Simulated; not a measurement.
Computed with an electronic-structure code on PBE0-D4/def2-TZVP structures; ΔE is electronic, products minus reactants. CCSD(T)/CBS is the MP2 limit (def2-TZVPP, def2-QZVPP) plus CCSD(T) − MP2 in def2-TZVPP, frozen cores. DFT in def2-TZVPP. For Ga, Se outer-core shells are correlated without core-valence functions, which leaves a few kJ/mol of doubt a bond. Scalar relativity is left out up to krypton. One conformer a species, not always the lowest.

Consider the cleavage of the B–Ga bond: `C[BH][GaH][CH3]` + `NC=[Se]` → `CBNC=[Se]` + `[CH3][GaH2]`.

(1) Is it downhill or uphill in electronic energy at CCSD(T)/CBS, and by how much? (An estimate is asked.)

(2) What do these levels give: r2SCAN-D4, ωB97X-V, MP2/def2-TZVPP, HF/def2-QZVPP, MP2/def2-QZVPP, CCSD/CBS(def2)? (An estimate is asked.)

Largest T1 diagnostic among the species: 0.017.

Results:

(1) The program gave: Downhill: ΔE = -1.41 eV.

(2) The calculation gave: r2SCAN-D4 -1.38, ωB97X-V -1.40, MP2/def2-TZVPP -1.50, HF/def2-QZVPP -1.49, MP2/def2-QZVPP -1.48, CCSD/CBS(def2) -1.40 eV.

From PBE to PBE0 (25 % exact exchange), in def2-TZVPP and without D4, ΔE moves by −0.05 eV.

Wall times of runs on species here (6 to 12 atoms): PBE0-D4/def2-TZVPP single point (4 runs), 1.6 to 3 s each; CCSD(T)/def2-TZVPP single point (4 runs), 17 s to 3.7 min each. They ran on 2 to 4 threads of Arm Neoverse V1 or Arm Neoverse V2 (where recorded). Some hosts were shared, and the program was a development build.
